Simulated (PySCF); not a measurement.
Constitutional and geometric isomers with formula C2H4BN. Isolated molecules, 0 K electronic values unless said otherwise. One relaxed conformer stands for each flexible species; it need not be the lowest. Strings in code marks are SMILES. All members: neutral, multiplicity 1. Level: CAM-B3LYP-D3(BJ)/def2-TZVP (PySCF). Delta-SCF ions had no search for a lower state.  The removal energy is E(N − 1 electrons) − E(N electrons) at the parent's geometry; ε(HOMO) is measured against the vacuum level.

```
species                               −ε(HOMO) (eV)  vertical ionisation energy (Delta-SCF) (eV)
------------------------------------  -------------  -------------------------------------------
`[H]/B=C/N=C` (B–C–N–C torsion 180°)           7.64                                         8.60
`[H]/N=C\B=C` (C–B–C–N torsion 3°)             8.21                                         9.17
`[H]/N=C\C=B` (B–C–C–N torsion 180°)           8.21                                         9.17
`BN=C=C` (H–B–N–C torsion 158°)                8.27                                         9.17
`BC#CN`                                        8.33                                         9.27
`NC1=CB1` (H–N–C–C torsion 0°)                 8.45                                     withheld
`C=CB=N` (C–C–B–N torsion 179°)                9.03                                         9.97
`CBC#N`                                       10.90                                        12.02
```

Fit vertical ionisation energy (Delta-SCF) = a + b·x to the 7 complete rows by least squares, with x = −ε(HOMO) in eV. Give a, b and the rms residual, and predict the withheld value.

Means of the 7 rows: x̄ = 8.6557, ȳ = 9.6243 eV. Σ(x − x̄)² = 6.8608 and Σ(x − x̄)(y − ȳ) = 7.242, so b = 1.056 and a = ȳ − b·x̄ = 0.484 eV. The rms residual is 0.034 eV. At x = 8.45 the line gives 9.41 eV. The run for `NC1=CB1` (H–N–C–C torsion 0°) gave 9.44 eV, so the line is off by 0.03 eV, within twice the rms residual.

Codes: PySCF.
